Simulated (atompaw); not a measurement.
**O (Z = 8) PAW (atompaw): all-electron and pseudo phase curves**

```json
{"Element": "O (Z = 8)", "Generator": "atompaw 4.2.0.5", "Type": "PAW", "Functional": "LDA (PW92)", "Relativity": "scalar-relativistic", "Frozen core": "[He]", "Valence charge": "6", "Reference configuration": "2s2 2p4", "Partial waves": "2s (bound): rc 0.85 bohr; 2s channel at -1.4 Ry: rc 0.85 bohr; 2p (bound): rc 1.30 bohr; 2p channel at -0.05 Ry: rc 1.30 bohr", "Local potential": "troulliermartins scheme with l = 2 at -0.5 Ry, radius 1.10 bohr", "Core correction": "smooth core density matched at 0.70 bohr", "Augmentation charge": "sinc compensation charge, radius 1.10 bohr; PAW radius 1.30 bohr; waves and projectors: custom polynom gramschmidtortho"}
```

The phase is arctan(r·u′/u) with u = r·R(r), unwrapped; energies in Ry, scanned from -4 to 5 Ry. A pole is an energy at which the radial function vanishes at the test radius. The pseudo phase is shifted by a multiple of π to meet the all-electron one at the reference energy, and phase errors are pseudo minus all-electron; the curves can meet again beyond the range given. Levels narrower than the energy grid can be missing from the lists of poles.

```json
{"channel": "s", "radius (bohr)": "1.30", "reference energy (Ry)": "-1.75", "poles, all-electron": "1.57", "poles, pseudo": "1.57", "unbroken range about the reference energy with phases within 0.05 rad": "the whole range", "phase error 1 Ry above the reference energy (rad)": "+0.000"}
{"channel": "p", "radius (bohr)": "1.30", "reference energy (Ry)": "-0.68", "poles, all-electron": "1.93", "poles, pseudo": "1.93", "unbroken range about the reference energy with phases within 0.05 rad": "the whole range", "phase error 1 Ry above the reference energy (rad)": "+0.000"}
```

Note: ghost state, extra bound levels that the all-electron valence spectrum of the same l lacks: s at -1063.5 eV. A true bound ghost makes a file unfit for plane-wave use.

Phases in the p channel:

| E (Ry) | all-electron | pseudo |
| --- | --- | --- |
| -4.00 | 1.096 | 1.096 |
| -3.76 | 1.072 | 1.072 |
| -3.52 | 1.043 | 1.043 |
| -3.28 | 1.010 | 1.010 |
| -3.04 | 0.970 | 0.970 |
| -2.80 | 0.921 | 0.921 |
| -2.56 | 0.861 | 0.861 |
| -2.32 | 0.786 | 0.786 |
| -2.08 | 0.689 | 0.689 |
| -1.84 | 0.562 | 0.562 |
| -1.60 | 0.395 | 0.395 |
| -1.36 | 0.178 | 0.178 |
| -1.12 | -0.086 | -0.086 |
| -0.88 | -0.371 | -0.371 |
| -0.64 | -0.636 | -0.636 |
| -0.40 | -0.854 | -0.854 |
| -0.16 | -1.023 | -1.023 |
| 0.08 | -1.152 | -1.152 |
| 0.32 | -1.250 | -1.250 |
| 0.56 | -1.328 | -1.328 |
| 0.80 | -1.389 | -1.389 |
| 1.04 | -1.440 | -1.440 |
| 1.28 | -1.483 | -1.483 |
| 1.52 | -1.519 | -1.519 |
| 1.76 | -1.551 | -1.551 |
| 2.00 | -1.579 | -1.579 |
| 2.24 | -1.604 | -1.604 |
| 2.48 | -1.627 | -1.627 |
| 2.72 | -1.649 | -1.649 |
| 2.96 | -1.669 | -1.669 |
| 3.20 | -1.688 | -1.688 |
| 3.44 | -1.706 | -1.706 |
| 3.68 | -1.724 | -1.724 |
| 3.92 | -1.742 | -1.741 |
| 4.16 | -1.759 | -1.758 |
| 4.40 | -1.776 | -1.776 |
| 4.64 | -1.794 | -1.793 |
| 4.88 | -1.812 | -1.811 |

The atompaw run behind this took 2 s (wall time) on one thread (processor not recorded).
